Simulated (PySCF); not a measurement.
These compounds are isomers of formula C₃H₁₁ClSi₃.

A. `[SiH3][C@@H]1CC[Si@@H]1[SiH2]Cl`
B. SMILES [SiH2](/C(=C\[SiH3])Cl)C[SiH3]
C. SMILES [SiH2]1C(Cl)[SiH2]C[SiH2]C1

Spectrum 1. 1H NMR (400 MHz, computed): δ 4.72 (m, 1H), 4.61 (m, 2H), 4.56 (m, 2H), 4.36 (m, 1H), 2.82 (m, 1H), 0.44 (m, 2H), -0.39 (m, 2H). 13C{1H} NMR (computed): δ 29.7 (CH), -12.5 (CH2).

Spectrum 2. 1H NMR (400 MHz, computed): δ 6.98 (q, 1H), 4.66 (t, 2H), 4.24 (d, 3H), 4.02 (t, 3H), 0.03 (m, 2H). 13C{1H} NMR (computed): δ 162.6 (C), 140.5 (CH), -13.3 (CH2).

Spectrum 3. 1H NMR (400 MHz, computed): δ 5.54 (m, 1H), 5.41 (m, 1H), 5.21 (m, 1H), 4.04 (d, 3H), 2.78 (m, 1H), 2.06 (m, 1H), 1.48 (m, 1H), 1.42 (m, 1H), 1.31 (m, 1H). 13C{1H} NMR (computed): δ 26.7 (CH2), 7.5 (CH2), 3.9 (CH).

No relativistic terms, one computed conformer, isolated molecule, fast rotation and ring inversion assumed for equivalent nuclei. GFN2-xTB geometry; NMR shieldings at PBE0/pcSseg-1/GIAO; PySCF 2.14.

Referencing at the same level of theory: 1H, 13C vs TMS. Where no couplings were computed, multiplicities follow the n + 1 count of equivalent neighbours, and m marks all less simple cases (inequivalent or close neighbours, rings, F or P nearby). Shifts are as computed. Against solution values, carbons near 30 ppm lie about +3 ppm off and those near 130 ppm about +5 ppm; carbons on Cl a further +6 ppm. Of 1211 compounds with measured shifts, 218 miss one by over three times the rms of a fit or turn the order of signals round; such compounds aren't used in these exercises. Carbons bonded to Cl come out too deshielded.

Question: Match each spectrum to its structure.

Answer: 1–C, 2–B, 3–A.

- Spectrum 1 (C): 2 13C signals; δC 29.7 is an sp3 CH bonded to Cl and 2 Si; δC -12.5 is an sp3 CH2 bonded to 2 Si.
- Spectrum 2 (B): 3 13C signals; δC 162.6 is a fully substituted alkene carbon; δC 140.5 is an alkene CH.
- Spectrum 3 (A): 3 13C signals; δC 26.7 is an sp3 CH2 in a ring; δC 7.5 is an sp3 CH2 bonded to Si.

Timing: 3 timed runs behind this (PBE0/pcSseg-1 NMR shielding; inputs of 18 atoms) took 47 to 82 s of wall time each, on one thread of Arm Neoverse N1 or Arm Neoverse V1. The hosts were shared with other jobs.
